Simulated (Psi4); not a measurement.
Intended: C$_{2}$H$_{10}$Al$_{2}$O$_{2}$, singlet, geometry from GFN2-xTB (such geometries of metal compounds can be far from the true shape), Psi4 1.11 with CCSD/STO-3G.

Here is a job for Psi4.
```
memory 2 GB

molecule mol {
0 1
  Al    1.351902   -0.253928   -0.030638
  Al   -1.351902    0.253928    0.030638
  O     0.225722    1.195368    0.052758
  C     0.489290    2.579659    0.209675
  H     1.433324    2.713717    0.741415
  H     0.558028    3.063339   -0.765964
  H    -0.317610    3.042595    0.781097
  H     2.086518   -0.407906    1.318008
  H     2.032573   -0.365784   -1.411360
  O    -0.225722   -1.195368   -0.052758
  C    -0.489290   -2.579659   -0.209675
  H    -1.433324   -2.713717   -0.741415
  H     0.317610   -3.042595   -0.781097
  H    -0.558028   -3.063339    0.765964
  H    -2.032573    0.365784    1.411360
  H    -2.086518    0.407906   -1.318008
}

set basis sto-3g
set reference rhf

Energy('ccsd')
print_variables()
```

What the program printed (banner, timings and long lists left out):

```
Traceback (most recent call last):
  File "psi4", line 375, in <module>
  File "<string>", line 37, in <module>

NameError: name 'Energy' is not defined

Printing out the relevant lines from the Psithon --> Python processed input file:
      H    -2.086518    0.407906   -1.318008
    ""","mol")
    core.IO.set_default_namespace("mol")
    core.set_global_option("BASIS", "sto-3g")
    core.set_global_option("REFERENCE", "rhf")
--> Energy('ccsd')
    print_variables()

!--------------------------------!
!                                !
!  name 'Energy' is not defined  !
!                                !
!--------------------------------!
```

Task: What went wrong, and how is it mended?

Result: The driver's name is misspelt. The program stops before any SCF cycle: `NameError: name 'Energy' is not defined`. Mend: energy(...).
```diff
-Energy('ccsd')
+energy('ccsd')
 print_variables()
```
The mended run converges to -706.88540 Eh.
